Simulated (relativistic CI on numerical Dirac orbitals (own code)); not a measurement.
## Electric-dipole transitions in Lv90+

Computed by Dirac-Coulomb-Breit CI, KLI orbitals optimised for each configuration, QED by a radiative potential, unscaled Slater integrals (own radial code, finite nucleus).

Configuration list (outside the closed core [Ne]): 3s2 3p6 3d8, 3s2 3p5 3d9, 3s2 3p4 3d10, 3s 3p6 3d9, 3p6 3d10, 3s2 3p6 3d7 4s, 3s 3p5 3d10, 3s2 3p6 3d7 4p, 3s2 3p6 3d7 4d, 3s2 3p4 3d9 4s, 3s2 3p5 3d8 4s, 3s2 3p6 3d6 4s2, 3s2 3p6 3d7 4f, 3s2 3p4 3d9 4p, 3s2 3p6 3d6 4s 4p, 3s2 3p5 3d8 4p, 3s2 3p4 3d9 4d, 3s2 3p6 3d6 4s 4d, 3s2 3p6 3d7 5s, 3s2 3p6 3d6 4p2, 3s2 3p5 3d7 4s2, 3s2 3p5 3d8 4d, 3s 3p5 3d9 4s, 3s2 3p6 3d7 5p, 3s2 3p5 3d8 4f, 3s2 3p6 3d6 4p 4d, 3s2 3p5 3d7 4s 4p, 3s2 3p6 3d7 5d, 3s 3p6 3d8 4s, 3s 3p5 3d9 4p, 3s2 3p6 3d7 5f, 3s2 3p6 3d7 5g, 3s2 3p5 3d7 4p2, 3s2 3p4 3d8 4s2, 3s2 3p6 3d7 6s, 3s 3p6 3d7 4s2. Levels of other configurations are missing.

| λ vac (Å) | Lower | Upper | A (s⁻¹) | E lower (Ry) | E upper (Ry) |
| --- | --- | --- | --- | --- | --- |
| 1.8599 | 3s2 3p6 3d8 3F_4 [1] | 3s2 3p6 3d7 4f 3G°_5 [337] | 2.00e+15 | 0.000 | 489.960 |
| 1.8629 | 3s2 3p6 3d8 1D_2 [2] | 3s2 3p6 3d7 4f 3D°_3 [338] | 2.22e+15 | 1.301 | 490.471 |
| 1.8641 | 3s2 3p6 3d8 3F_4 [1] | 3s2 3p6 3d7 4f 3F°_4 [330] | 9.40e+14 | 0.000 | 488.839 |
| 1.8655 | 3s2 3p6 3d8 3F_4 [1] | 3s2 3p6 3d7 4f 3G°_5 [326] | 4.95e+14 | 0.000 | 488.489 |
| 1.8678 | 3s2 3p6 3d8 1D_2 [2] | 3s2 3p6 3d7 4f 1D°_2 [334] | 9.21e+14 | 1.301 | 489.190 |
| 1.8681 | 3s2 3p6 3d8 3F_4 [1] | 3s2 3p6 3d7 4f 3F°_4 [320] | 9.10e+14 | 0.000 | 487.817 |
| 1.8690 | 3s2 3p6 3d8 1S_0 [3] | 3s2 3p6 3d7 4f 3D°_1 [344] | 1.85e+15 | 4.248 | 491.825 |
| 1.8710 | 3s2 3p6 3d8 1D_2 [2] | 3s2 3p6 3d7 4f 3D°_2 [325] | 5.18e+14 | 1.301 | 488.344 |
| 1.8722 | 3s2 3p6 3d8 1D_2 [2] | 3s2 3p6 3d7 4f 3P°_1 [321] | 1.27e+15 | 1.301 | 488.046 |
| 1.8740 | 3s2 3p6 3d8 3F_4 [1] | 3s2 3p6 3d7 4f 3D°_3 [304] | 6.79e+14 | 0.000 | 486.275 |
| 2.2184 | 3s2 3p6 3d8 3F_4 [1] | 3s2 3p5 3d8 4s 3D°_3 [99] | 2.32e+14 | 0.000 | 410.786 |
| 2.2372 | 3s2 3p6 3d8 3F_4 [1] | 3s2 3p5 3d8 4s 3F°_4 [93] | 2.03e+14 | 0.000 | 407.326 |
| 2.2408 | 3s2 3p6 3d8 1G_4 [6] | 3s2 3p5 3d8 4s 1H°_5 [174] | 2.46e+14 | 43.032 | 449.693 |
| 2.2498 | 3s2 3p6 3d8 3F_4 [1] | 3s2 3p5 3d8 4s 3G°_5 [87] | 2.18e+14 | 0.000 | 405.050 |
| 3.0212 | 3s2 3p6 3d8 1G_4 [6] | 3s2 3p5 3d9 3F°_3 [33] | 2.41e+14 | 43.032 | 344.658 |
| 3.1726 | 3s2 3p5 3d9 3F°_4 [10] | 3s 3p6 3d9 3D_3 [68] | 2.63e+14 | 90.792 | 378.022 |
| 8.0467 | 3s2 3p6 3d7 4p 3G°_5 [27] | 3s2 3p6 3d7 4d 3H_6 [152] | 4.67e+13 | 330.694 | 443.941 |
| 8.4450 | 3s2 3p6 3d7 4s 5F_5 [20] | 3s2 3p6 3d7 4p 5G°_6 [127] | 4.25e+13 | 315.531 | 423.438 |
| 8.4684 | 3s2 3p6 3d7 4s 3H_6 [38] | 3s2 3p6 3d7 4p 3I°_7 [237] | 4.19e+13 | 358.789 | 466.397 |
| 9.6678 | 3s2 3p6 3d8 3F_4 [1] | 3s2 3p5 3d9 3D°_3 [12] | 1.56e+13 | 0.000 | 94.258 |

Terms are leading LS components. Brackets give the number of a level in order of energy, since labels repeat. The list gives strong lines, with weight on those to low levels, without lines whose two gauges differ by over a factor of 2.5, among the lowest 400 of 9188 levels, so that lines to higher ones, which can be the strongest, are missing. Levels whose partners in the same complex of configurations lie outside the list can be far off, and so can their lines. Rates are taken at the computed energies, electric ones in the length gauge.

At this charge energies of transitions that change n are usually good to better than 1 %, and those within a shell (Δn = 0) to a few per cent.

LS names give the leading component of a level, which can be under half, so a name can repeat, a term be missing and a line seem to break the LS rules.

The calculation behind this needed 10 s of wall time on one thread (processor not recorded).
